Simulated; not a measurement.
`SC[O][SnH3]`, relaxed with RKS PBE-D4/def2-SVP from a rough embedded geometry. The force threshold is 0.03 eV/Å; the program also tests the step.

Total charge 0; spin multiplicity 1. Sn: def2 effective core potential.

Start:

```xyz
10

S    -1.451   -1.123   -1.224
C    -0.461    0.427   -1.058
O     0.854    0.187   -0.551
Sn    0.748    0.041    1.385
H    -0.484   -1.716   -2.059
H    -0.370    0.830   -2.070
H    -1.019    1.156   -0.462
H    -0.301   -1.233    1.921
H     2.338   -0.196    2.070
H     0.146    1.627    2.048
```

Q: How much energy does the relaxation release, and in how many steps? (Best estimate.)

A: Computed: 0.45 eV, in 13 steps, 1 of them rejected.

Q: Which bonds change most? (Best estimate.)

A: Computed: O3–Sn4 from 1.944 to 2.047 Å; Sn4–H10 from 1.822 to 1.728 Å; C2–O3 from 1.429 to 1.378 Å; S1–H5 from 1.409 to 1.364 Å.

Q: Give the relaxed structure. (An estimate is asked.)

A: Computed: 
```xyz
10

S    -1.682   -0.604   -0.904
C    -0.259    0.557   -1.235
O     0.887    0.290   -0.519
Sn    0.693   -0.097    1.482
H    -1.042   -1.722   -1.352
H    -0.031    0.515   -2.323
H    -0.725    1.553   -1.021
H     0.372   -1.770    1.744
H     2.290    0.316    1.990
H    -0.503    0.963    2.139
```
